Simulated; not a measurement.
Dy, 66 electrons, occupied as [Kr] 4d10 4f10 5s1.5 5p6 6s2 7s0.5 (fractional occupations, a model configuration). Calculated with a radial shooting solver on a logarithmic mesh with Libxc functionals: scalar-relativistic Kohn-Sham, PBEsol, spin-polarised, spherical densities, finite nucleus; open shells are filled with parallel spins first (spin-orbit coupling, left out, can overturn this in heavy ions); Fermi nuclear charge, rms radius 5.2218 fm.

Unscreened Slater integrals over Kohn-Sham orbitals (hartree). They are taken over the spin-up orbitals. Empty in this configuration: 6p.

integral        value
F0(7s,7s)    0.082081
F0(7s,6s)     0.10191
G0(7s,6s)   0.0037573
F0(7s,4f)     0.10731
G3(7s,4f)  0.00088039
F0(7s,5p)     0.10620
G1(7s,5p)   0.0016512
F0(7s,6p)    0.098867
G1(7s,6p)    0.013057
F0(6s,6s)     0.24296
F0(6s,4f)     0.31671
G3(6s,4f)    0.011305
F0(6s,5p)     0.30326
G1(6s,5p)    0.022532
F0(6s,6p)     0.20012
G1(6s,6p)     0.11719
F0(4f,4f)      1.1132
F2(4f,4f)     0.51594
F4(4f,4f)     0.32121
F6(4f,4f)     0.23040
F0(4f,5p)     0.71042
F2(4f,5p)     0.24593
G2(4f,5p)     0.13418
G4(4f,5p)     0.10191
F0(4f,6p)     0.23402
F2(4f,6p)    0.023436
G2(4f,6p)   0.0060149
G4(4f,6p)   0.0053412
F0(5p,5p)     0.59478
F2(5p,5p)     0.31936
F0(5p,6p)     0.22722
F2(5p,6p)    0.043669
G0(5p,6p)   0.0079161
G2(5p,6p)    0.010410
F0(6p,6p)     0.17518
F2(6p,6p)    0.092636

Derived for the open shells (J is the average intra-shell exchange parameter used in DFT+U). 4f: F4/F2 = 0.623, F6/F2 = 0.447, J = (286 F2 + 195 F4 + 250 F6)/6435 = 0.04162 hartree.

Time and hardware: the calculation behind this took 0.3 s on one thread (processor not recorded).
